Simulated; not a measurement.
cis-Fe(H2O)2(hfac)2 (C10H6F12FeO6), relaxed as a triplet with UKS PBE-D4/def2-SVP, starting from the PBE-D4/def2-SVP geometry of the neutral quintet. Force threshold 0.03 eV/Å.

Single mean-field runs in def2-SVP are fitted with def2-universal-jkfit. The charge 0 triplet is spin-contaminated (final ⟨S²⟩ up to 2.13, 2.00 for a pure state). The name describes the quintet; other states may take another shape. At PBE-D4/def2-SVP a quintet of charge 0 lies 0.37 eV below the triplet, each at its own geometry.

Start:

```xyz
35

Fe   -0.543   -0.166    0.043
O    -2.205   -1.544    0.624
H    -2.937   -0.995    0.270
H    -2.194   -1.300    1.575
O    -2.469    0.875   -0.754
H    -2.217    0.582   -1.662
H    -2.415    1.849   -0.772
O     0.931   -1.469    0.154
C     1.381   -2.246   -0.748
C     2.565   -3.118   -0.289
F     2.191   -3.903    0.742
F     3.583   -2.338    0.127
F     3.026   -3.916   -1.277
C     0.912   -2.361   -2.075
C    -0.146   -1.579   -2.557
C    -0.610   -1.738   -4.013
F    -0.548   -0.550   -4.652
F    -1.896   -2.153   -4.044
F     0.134   -2.626   -4.702
O    -0.815   -0.706   -1.898
H     1.398   -3.072   -2.751
O    -1.054    0.402    1.944
C    -0.614    1.406    2.602
C    -1.118    1.462    4.054
F    -2.470    1.491    4.070
F    -0.670    2.547    4.719
F    -0.721    0.363    4.727
C     0.238    2.416    2.128
C     0.739    2.402    0.809
C     1.665    3.541    0.341
F     1.085    4.211   -0.680
F     2.836    3.044   -0.098
F     1.926    4.429    1.325
O     0.503    1.528   -0.084
H     0.529    3.229    2.802
```

```csv
step,energy (eV),largest force component (eV/Å),SCF passes
1,-89636.7445,0.801,110
2,-89636.9267,0.988,52
3,-89637.1782,0.573,53
4,-89637.2152,0.554,39
5 (rejected),-89637.1432,1.436,45
6,-89637.2758,0.219,43
7,-89637.2934,0.323,39
8,-89637.3091,0.259,39
9,-89637.3199,0.176,32
10,-89637.3275,0.137,32
11,-89637.3320,0.130,32
12,-89637.3357,0.102,32
13,-89637.3384,0.080,31
14,-89637.3409,0.100,31
15,-89637.3429,0.115,32
16,-89637.3444,0.102,29
17,-89637.3457,0.076,31
18,-89637.3464,0.043,29
19,-89637.3467,0.027,31
20,-89637.3470,0.020,31
```

Force components are those of the run's own axes.

End:

```xyz
35

Fe   -1.004   -0.204    0.126
O    -2.576   -1.467    0.561
H    -3.288   -0.902    0.177
H    -2.662   -1.346    1.531
O    -3.063    0.749   -0.862
H    -2.603    0.499   -1.696
H    -3.122    1.722   -0.875
O     0.540   -1.500    0.522
C     1.267   -1.954   -0.409
C     2.521   -2.706    0.085
F     2.162   -3.768    0.834
F     3.273   -1.890    0.850
F     3.293   -3.154   -0.931
C     1.044   -1.857   -1.804
C    -0.094   -1.256   -2.351
C    -0.329   -1.292   -3.866
F    -0.525   -0.039   -4.335
F    -1.438   -2.012   -4.149
F     0.706   -1.835   -4.537
O    -1.049   -0.674   -1.717
H     1.768   -2.314   -2.487
O    -1.180    0.269    1.909
C    -0.453    1.154    2.507
C    -0.779    1.293    3.993
F    -2.062    1.697    4.155
F     0.020    2.189    4.606
F    -0.644    0.108    4.624
C     0.514    1.971    1.908
C     0.745    1.946    0.522
C     1.718    2.942   -0.113
F     1.055    3.785   -0.937
F     2.647    2.297   -0.845
F     2.358    3.687    0.815
O     0.177    1.177   -0.341
H     1.064    2.688    2.528
```

By distances, no bond broke or formed. The bond that changes most is Fe1–O22, from 2.05 to 1.85 Å (atoms count from 1).

The force fell under the threshold at step 19, but the optimiser went on. No frequencies were taken in this run, so the end may be a saddle point.

It took 3.1 min on 2 threads of AMD EPYC 7R13 on a shared host and a share (18 GiB) of an NVIDIA H100 80GB HBM3.
